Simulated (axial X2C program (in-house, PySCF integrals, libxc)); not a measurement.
**Excited states of McS⁻ by EOM-EE-CCSD**

Calculated with an in-house all-electron X2C program for linear molecules (integrals from PySCF): two-component X2C with atomic mean-field Coulomb and Gaunt terms, Gaussian nuclei, basis Mc dyall-acv3z, S dyall-av3z with contracted cores.

R = 2.662 Å (near the PBE0 minimum at charge -1 of the determinant lowest at the starting distance; the state shown can have its own minimum elsewhere).

Hartree–Fock spinors of McS⁻ (one of each Kramers pair; a window near the gap, which can cut inner shells):

```csv
ω,occupied,ε (eV),character
1/2,yes,-18.57,"68% Mc s, 15% S s, 6% S p"
1/2,yes,-15.40,"64% S s, 16% Mc s, 9% Mc p"
1/2,yes,-7.16,"82% Mc p, 12% S p, 2% S d"
1/2,yes,-2.61,"82% S p, 11% Mc p, 4% Mc d"
3/2,yes,-2.27,"83% S p, 10% Mc p, 4% Mc d"
1/2,yes,-1.91,"62% S p, 27% Mc p, 5% Mc d"
1/2,no,2.79,"71% Mc p, 26% Mc s, 2% Mc d"
3/2,no,3.04,"94% Mc p, 5% Mc d"
1/2,no,3.09,"96% Mc p, 3% Mc d"
1/2,no,4.08,"68% Mc s, 24% Mc p, 4% Mc d"
3/2,no,4.77,"52% Mc d, 44% Mc p, 3% S p"
1/2,no,4.85,"81% Mc d, 8% S s, 5% Mc p"
```

Vertical excitation energies from the closed-shell determinant state of McS⁻:

| Ω | excitation (eV) | cm⁻¹ | hole of the leading pair | particle of the leading pair | weight of the pair (for Ω = 0 its time-reversed partner can hold as much again) | singles weight |
| --- | --- | --- | --- | --- | --- | --- |
| 1 | 1.301 | 10496 | 45% S pπ, 25% S pσ, 14% Mc pπ | 78% Mc pπ, 10% S pπ, 7% Mc dπ | 0.91 | 0.91 |
| 2 | 1.405 | 11334 | 45% S pπ, 27% S pσ, 13% Mc pπ | 78% Mc pπ, 9% S pπ, 7% Mc dπ | 0.90 | 0.91 |
| 0⁻ | 1.509 | 12169 | 42% S pπ, 29% S pσ, 13% Mc pπ | 42% Mc pσ, 37% Mc sσ, 8% S pσ | 0.44 | 0.91 |
| 1 | 1.551 | 12510 | 42% S pπ, 30% S pσ, 13% Mc pπ | 43% Mc pσ, 39% Mc sσ, 8% S pσ | 0.90 | 0.91 |
| 0⁺ | 1.592 | 12837 | 55% S pπ, 20% S pσ, 10% Mc pπ | 44% Mc pσ, 41% Mc sσ, 6% S pσ | 0.43 | 0.90 |
| 3 | 1.748 | 14097 | 83% S pπ, 10% Mc pπ | 78% Mc pπ, 10% S pπ | 0.91 | 0.91 |
| 0⁻ | 1.751 | 14122 | 83% S pπ, 10% Mc pπ | 78% Mc pπ, 10% S pπ | 0.44 | 0.91 |

This point took 82 s on 1 thread of Arm Neoverse N1 (shared host).

Reference electrons by ω block (each with its −ω partner): 1/2: 37, 3/2: 19, 5/2: 8, 7/2: 2. 12 electrons of McS⁻ correlated (inner shells frozen), 88 natural virtual spinors (a truncated set); levels can be off by some tenths of an eV. Roots sought by Ω: (0: 5, 1: 4, 2: 3, 3: 1); the list ends where they run out and leaves out roots under 60 % singles weight. The solver can skip a root, and states that need a further excitation, which the method places far too high, are missing though they may lie low or lowest. T1 of the reference 0.031 (Lee–Taylor). The highest Hartree–Fock level of the anion lies at -1.91 eV; relaxation, partly offset by correlation, puts the detachment threshold some tenths of an eV to over one eV lower in magnitude, and states above it are held by the basis set and are not bound. Number of frozen shells: Mc 6 s, 5 p, 4 d, 2 f; S 2 s, 1 p. Large amplitudes in the reference (orbital relaxation or multireference character) lower the reliability.
